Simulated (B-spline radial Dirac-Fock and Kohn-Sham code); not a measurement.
## Electron momentum distribution of At⁴⁰⁺: Compton profiles

System: the At⁴⁰⁺ ion, [Kr] 4d9.

Input of the calculation (task.json; shells as n, l, electrons):

```json
{"items": [{
  "Z": 85,
  "q": 40,
  "cfg": [[1, 0, 2], [2, 0, 2], [2, 1, 6], [3, 0, 2], [3, 1, 6], [3, 2, 10], [4, 0, 2], [4, 1, 6], [4, 2, 9]],
  "A": 210,
  "rrms": 5.5391,
  "do": ["scatter"],
  "s": [0.0, 0.03, 0.04, 0.05, 0.06, 0.08, 0.09, 0.12, 0.14, 0.18, 0.22, 0.27, 0.34, 0.42, 0.51, 0.63, 0.78, 0.97, 1.2, 1.48, 1.83, 2.26, 2.79],
  "pz": [0, 0.1, 0.2, 0.3, 0.4, 0.5, 0.6, 0.8, 1.0, 1.2, 1.4, 1.6, 1.8, 2.0, 2.5, 3.0, 4.0, 5.0, 7.0, 10.0, 15.0, 20.0, 30.0, 40.0, 60.0, 100.0],
  "hv_scatter": [1000, 2000, 5000, 8047.8, 17479.3, 50000, 100000, 200000]
}]}
```

Launch: `python xray_run.py task.json out`

Calculated with a B-spline atomic structure program, using the impulse approximation on Dirac-Fock densities. pz is in atomic units of momentum; subshell profiles are per electron, for a selection of subshells; open shells are spread over both j values by their weights.

| pz | J total | J 2s1/2 | J 3s1/2 | J 3d3/2 | J 4d5/2 |
| --- | --- | --- | --- | --- | --- |
| 3 | 1.842 | 0.0289 | 0.0538 | 0.0266 | 0.0583 |
| 4 | 1.688 | 0.0282 | 0.0467 | 0.0266 | 0.0559 |
| 5 | 1.503 | 0.0272 | 0.0390 | 0.0266 | 0.0508 |
| 7 | 1.121 | 0.0249 | 0.0246 | 0.0261 | 0.0337 |
| 10 | 0.7202 | 0.0207 | 0.0106 | 0.0241 | 0.0109 |
| 15 | 0.4201 | 0.0134 | 0.00512 | 0.0170 | 0.00314 |
| 20 | 0.2588 | 0.00751 | 0.00480 | 0.00966 | 0.00279 |
| 30 | 0.1061 | 0.00189 | 0.00168 | 0.00231 | 0.000840 |
| 40 | 0.05027 | 0.000790 | 0.000339 | 0.000529 | 0.000187 |
| 60 | 0.01622 | 0.000688 | 0.000159 | 3.97e-05 | 1.21e-05 |
| 100 | 0.003604 | 0.000273 | 6.99e-05 | < 1e-6 | < 1e-6 |

Question: What is the peak value J(0), and which subshell contributes most to it?

Answer: J(0) = 2.040. The 4d5/2 subshell gives the largest part, 16 %.

Mean momentum ⟨p⟩ by subshell (a.u.): 1s1/2 96.3, 2s1/2 34.3, 2p1/2 44.8, 2p3/2 37.7, 3s1/2 17.4, 3p1/2 20.7, 3p3/2 18.6, 3d3/2 22.2, 3d5/2 21.6, 4s1/2 10.1, 4p1/2 11.4, 4p3/2 10.6, 4d3/2 12.0, 4d5/2 11.7.
